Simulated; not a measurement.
Rg, configuration [Rn] 5f14 6d10 7s1 (a chosen configuration; the ground configuration is not known). All-electron calculation, scalar-relativistic Kohn-Sham, SCAN, spin-unpolarised, spherical densities, finite nucleus; meta-GGA in the generalised Kohn-Sham scheme; Fermi nuclear charge, rms radius 6.05 fm (estimated from 0.836 A^(1/3) + 0.57 fm). Program: a radial shooting solver on a logarithmic mesh with Libxc functionals.

X-ray form factor f0, the Fourier transform of the density (f0(0) = 111):

sin(theta)/lambda (1/angstrom),f0 (electrons)
0.05,109.608
0.1,105.889
0.15,100.834
0.2,95.342
0.25,89.943
0.3,84.866
0.4,75.865
0.5,68.267
0.6,61.829
0.8,51.637
1,44.106
1.25,37.291
1.5,32.243
2,24.472

The calculation behind this took 3.3 s of wall time on one thread (processor not recorded).
